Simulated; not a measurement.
Values are calculated unless marked as measured or tabulated.
Mt I, configuration [Rn] 5f14 6d7 7s2 (a chosen configuration; the ground configuration is not known). Code: a radial shooting solver on a logarithmic mesh with Libxc functionals. Model: Dirac Kohn-Sham, PBEsol, spin-unpolarised, spherical densities, finite nucleus; open shells fill j = l - 1/2 first; Fermi nuclear charge, rms radius 6.02 fm (estimated from 0.836 A^(1/3) + 0.57 fm).

Unscreened Slater integrals over Kohn-Sham orbitals (cm^-1). Large and small components are both included.

F0(6d5/2,6d5/2): 95896
F2(6d5/2,6d5/2): 49305
F4(6d5/2,6d5/2): 32382
F0(6d5/2,6d3/2): 100190
F2(6d5/2,6d3/2): 51542
G2(6d5/2,6d3/2): 51250
G4(6d5/2,6d3/2): 33785
F0(6d5/2,7s1/2): 81269
G2(6d5/2,7s1/2): 31642
F0(6d5/2,6p3/2): 113740
F2(6d5/2,6p3/2): 53598
G1(6d5/2,6p3/2): 59984
G3(6d5/2,6p3/2): 37367
F0(6d3/2,6d3/2): 105120
F2(6d3/2,6d3/2): 54626
F0(6d3/2,7s1/2): 83565
G2(6d3/2,7s1/2): 28499
F0(6d3/2,6p3/2): 121180
F2(6d3/2,6p3/2): 59953
G1(6d3/2,6p3/2): 70983
G3(6d3/2,6p3/2): 44179
F0(7s1/2,7s1/2): 73381
F0(7s1/2,6p3/2): 89753
G1(7s1/2,6p3/2): 12238
F0(6p3/2,6p3/2): 148470
F2(6p3/2,6p3/2): 81165

Cost: the run behind this needed 0.2 s of wall time on one thread (processor not recorded).
